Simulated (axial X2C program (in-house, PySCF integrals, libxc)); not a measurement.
**Worked dissociation energy of AtCl: CCSD(T), without spin–orbit coupling**

Calculated with an axial X2C code built on PySCF integrals. Spin-free means the one-electron spin-free X2C Hamiltonian. Basis: At dyall-cv3z [12s14p10d5f1g], Cl dyall-av3z [9s8p3d2f] (cores contracted in-house); Gaussian nuclei, density fitting, unrestricted open shells. Masses: At 209.987 u, Cl 34.969 u.

Molecular state: M_S = 0, Λ = 0 (closed shell).

Correlated methods: 14 electrons correlated (number of frozen shells: At 5 s, 4 p, 3 d, 1 f; Cl 2 s, 1 p), 230 virtual spin orbitals or spinors in MP2, 88 natural virtuals in coupled cluster.

```
E(At) (2M_S = 1, M_L = 0) : -22867.595559 hartree
E(Cl) (2M_S = 1, M_L = 0) : -461.095853 hartree
E(AtCl) at Re             : -23328.771333 hartree
ωe                        : 353.3 cm⁻¹
ωexe                      : 1.21 cm⁻¹
```

(1) Work out De and D0.

The state is a single determinant with fixed occupations, the lowest that a limited PBE0 search found. Closed shells are restricted here (equal orbitals for both partners); the stretched side of such a curve lies too high. De is counted from the lowest determinant-based energies of the atoms at the same level, without counterpoise correction. Coupled cluster ran in a truncated set of natural virtual spinors; the MP2 energy of the rest was added. (T) has no such correction and the atoms are truncated less, which lowers De at CCSD(T) by a hundredth of an eV or more. With the outer-core shells frozen, correlated bond lengths of heavy atoms tend to come out a few hundredths of an ångström too long. Spin–orbit coupling changes these values markedly for this molecule (Re by over 0.02 Å or De by over 0.25 eV), so the spin-free numbers are a model. Spin-free De lacks the spin–orbit lowering of the heavy p-block atom, a tenth of an eV or more for 4p and 5p, up to an eV for 6p and one to two eV for 7p atoms, less what an open-shell molecule gains itself.

Each atomic determinant is the lowest at this level and need not be a pure term. Totals compare only within one Hamiltonian and basis.

Results:

(1) De = -22867.595559 + (-461.095853) − (-23328.771333) = 0.07992 hartree = 2.175 eV. The zero-point energy is ωe/2 − ωexe/4 = 176 cm⁻¹ = 0.022 eV, so D0 = 2.153 eV.

The run behind this (2 atoms in its input) needed 52 s of wall time on one thread of Intel Xeon Platinum 8488C (Sapphire Rapids). The host was shared, so the time is rough.
